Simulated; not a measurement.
`NC[SiH]([SiH3])S` + `[BH2][AlH2]` → `NC[SiH2]S` + `[BH2][AlH][SiH3]`  (redistribution)

Isolated molecules relaxed with PBE0-D4/def2-TZVP; ΔE leaves out vibrations. CCSD(T)/CBS adds triple-zeta CCSD(T) − MP2 to the extrapolated MP2 energy (def2 sets, frozen cores). This one scheme is used for every species. Functionals use def2-TZVPP. B3LYP here is the variant with VWN-RPA as its local correlation; programs differ in this. One conformer a species, not always the lowest.

`NC[SiH]([SiH3])S`:

Cartesian coordinates in Å:
```
N -1.706 0.973 1.499
C -0.791 1.048 0.373
Si -0.277 -0.684 -0.159
Si 1.354 -0.631 -1.837
S 0.490 -1.783 1.528
H -1.288 0.458 2.265
H -1.949 1.893 1.843
H -1.303 1.498 -0.486
H 0.116 1.652 0.544
H -1.466 -1.474 -0.573
H 2.616 -0.079 -1.270
H 1.620 -2.003 -2.341
H 0.939 0.232 -2.978
H 1.645 -1.099 1.591
```

`[BH2][AlH2]`:

```xyz
6

B    -0.023   -0.968   -0.550
Al    0.020    0.870    0.494
H    -0.916   -1.762   -0.436
H     0.844   -1.307   -1.308
H    -0.631    2.184   -0.130
H     0.705    0.983    1.929
```

`NC[SiH2]S`:

Z-matrix (Å, degrees):
```
C
Si 1 1.880
N 1 1.458 2 108.3
H 1 1.101 2 110.5 3 -127.3
H 1 1.095 2 106.8 3 117.5
S 2 2.143 1 112.3 3 173.9
H 2 1.482 1 111.3 3 -69.3
H 2 1.490 1 108.5 3 51.4
H 3 1.012 1 111.6 2 172.7
H 3 1.012 1 111.1 2 -67.6
H 6 1.344 2 94.8 1 -64.0
```

`[BH2][AlH][SiH3]`:

Z-matrix (Å, degrees):
```
Si
Al 1 2.466
H 1 1.493 2 109.9
H 1 1.491 2 113.3 3 -119.7
H 1 1.492 2 111.9 3 118.8
B 2 2.109 1 120.7 3 107.7
H 2 1.595 1 117.5 3 -71.3
H 6 1.200 2 122.8 1 90.1
H 6 1.200 2 122.6 1 -87.7
```

```csv
level,ΔE (kJ/mol)
B3LYP-D4,-2.0
B2PLYP,-7.6
PBE0,-9.6
HF/def2-TZVPP,-11.8
```

**Question.** What does CCSD(T)/CBS give? (Estimate.)

**Answer.** The calculation gave: -4.6 kJ/mol. The listed levels differ from it by 2.6, -3.0, -5.0, -7.2 kJ/mol.

Largest T1 diagnostic among the species: 0.013.

In def2-TZVPP, CCSD(T) changes the Hartree–Fock value by +5.5 kJ/mol (the triples alone add +1.5 kJ/mol) and MP2 changes it by +9.5 kJ/mol. The D4 term adds +9.1 kJ/mol with B3LYP and +5.1 kJ/mol with PBE0; it sums over pairs of atoms, weighted by their polarisabilities, and B3LYP, whose exchange is more repulsive, gets the larger term.

CCSD(T)/CBS has its own doubt, a few kJ/mol and more with outer-core shells, so smaller differences from it don't rank the levels.

Wall-clock times of runs on species here (6 to 14 atoms): PBE0-D4/def2-TZVPP single point (4 runs), 0.65 to 3 s each on 2 to 4 threads, plus one NVIDIA H100 GPU for one of the runs; B3LYP-D4/def2-TZVPP single point (4 runs), 1 to 4.2 s each on 2 to 4 threads, plus one NVIDIA H100 GPU for one of the runs; CCSD(T)/def2-TZVPP single point (4 runs), 2.7 to 89 s each on 2 to 4 threads, plus one NVIDIA H100 GPU for one of the runs; PBE0-D4/def2-TZVP relaxation (4 runs), 3.6 to 36 s each on 2 to 4 threads, plus one NVIDIA H100 GPU for one of the runs; PBE0-D4/def2-TZVP vibrational analysis (2 runs), 16 to 57 s each on 2 threads. They ran on various AMD EPYC, Arm Neoverse and Intel Xeon processors. The hosts and some GPUs were shared with other jobs. The program was a development build.
